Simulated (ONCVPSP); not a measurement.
osmium: ONCV pseudisation with PBEsol, scalar-relativistic reference atom.

```
Element                 : Os
Generator               : ONCVPSP 4.0.1
Type                    : optimised norm-conserving Vanderbilt (ONCV)
Functional              : PBEsol
Relativity              : scalar-relativistic
Frozen core             : [Kr] 4d10 4f14
Valence charge          : 16
Reference configuration : 5s2 5p6 5d7 6s1
Partial waves           : 5s+6s: rc 1.45 bohr, ncon 3, nbas 7, qcut 6.5 1/bohr, 3 projectors, debl 1.2 Ha; 5p: rc 1.60 bohr, ncon 4, nbas 8, qcut 9.8 1/bohr, 2 projectors, debl 1.1 Ha; 5d: rc 2.30 bohr, ncon 4, nbas 9, qcut 7.1 1/bohr, 2 projectors, debl 2.5 Ha; f scattering state at 0.4 Ha: rc 1.80 bohr, ncon 5, nbas 9, qcut 5.7 1/bohr, 2 projectors, debl 0.3 Ha
Local potential         : polynomial inside 1.20 bohr (lpopt 5, dvloc0 6 Ha)
Core correction         : Teter function, fcfact 2, rcfact 1.05
```

All-electron outer shells of the reference configuration (PBEsol, scalar-relativistic, ld1.x):

```
shell  level (eV)  outermost node (bohr)  outermost maximum (bohr)
   5s      -89.24                   0.51                      0.91
   4f      -49.59                      –                      0.40
   5p      -48.65                   0.55                      1.03
   6s       -5.47                   1.21                      2.54
   5d       -4.73                   0.60                      1.38
```

(1) Does this generation succeed?

Results:

(1) No. ONCVPSP 4.0.1 stopped with "ERROR pspot: first pseudo wave function has node, program will stop": the optimised pseudo-wave of the first projector has a node, so the radial equation cannot be inverted for a potential. It happened in the f channel.

Timing: the ONCVPSP run behind this lasted 2 s of wall time on one thread (processor not recorded).
